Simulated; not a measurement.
Starting geometry of a relaxation: C2H10Ge2 (intended: SMILES [CH3][GeH]([CH3])[GeH3]), torsions set: H5-C1-Ge2-Ge4 = 60 deg, Ge4-Ge2-C3-H9 = 180 deg, C1-Ge2-Ge4-H12 = -120 deg.

```xyz
14

C     -0.5763     1.2708     1.3067
Ge    -0.1920    -0.4052     0.4005
C      1.7269    -0.7142     0.4021
Ge    -0.9689    -0.2774    -1.8583
H     -1.6706     1.4518     1.2995
H     -0.0593     2.1004     0.7825
H     -0.2168     1.2137     2.3546
H     -0.9069    -1.5686     1.1331
H      2.0903    -0.7740     1.4485
H      1.9475    -1.6664    -0.1224
H      2.2352     0.1224    -0.1196
H     -2.0250    -1.3861    -2.0986
H      0.2256    -0.4797    -2.8250
H     -1.6099     1.1123    -2.1036
```
Charge 0, spin multiplicity 1.

**Question.** Where does a relaxation with B3LYP (VWN5)-D3(BJ)/def2-TZVP, restricted take it?

**Answer.** After 5 energy evaluations the energy has fallen by 0.093 eV and the intended bonds are there. The end point (Cs): first-order saddle, 71i cm⁻¹. The set torsions now read 60, 180, -119°. The lowest imaginary mode moves mainly H12, H13, H14. The symmetry of the start probably held the run here.
Followed downhill from there, the structure relaxes by a further 0.024 eV and now the bonds are those of the previous point (now against before: another conformation, C–Ge–Ge–H torsions 59/60/61/180° against 1/119/120°). The end point (Cs): minimum. The set torsions now read 60, -180, -180°.

Final geometry:
Bond lengths (Å): C1–Ge2 1.973, C1–H5 1.090, C1–H6 1.090, C1–H7 1.091, Ge2–C3 1.973, Ge2–Ge4 2.441, Ge2–H8 1.548, C3–H9 1.091, C3–H10 1.090, C3–H11 1.090, Ge4–H12 1.542, Ge4–H13 1.544, Ge4–H14 1.542; angles (°): Ge2–C1–H5 110.7, Ge2–C1–H6 110.1, Ge2–C1–H7 110.0, H5–C1–H6 108.7, H5–C1–H7 108.7, H6–C1–H7 108.7, C1–Ge2–C3 109.7, C1–Ge2–Ge4 110.1, C1–Ge2–H8 109.0, C3–Ge2–Ge4 110.1, C3–Ge2–H8 109.0, Ge4–Ge2–H8 108.9, Ge2–C3–H9 110.0, Ge2–C3–H10 110.7, Ge2–C3–H11 110.1, H9–C3–H10 108.7, H9–C3–H11 108.7, H10–C3–H11 108.7, Ge2–Ge4–H12 111.6, Ge2–Ge4–H13 110.4, Ge2–Ge4–H14 111.6, H12–Ge4–H13 107.6, H12–Ge4–H14 107.9, H13–Ge4–H14 107.6.

Bonds are judged by distance (1.2 times the sum of covalent radii, 1.32 for bridging hydrogen, 1.5 where pieces are held stiffly; atoms across a flat four-ring of two O, N, S or halogen bridges, and doubly bridged s-block atoms, are not joined).
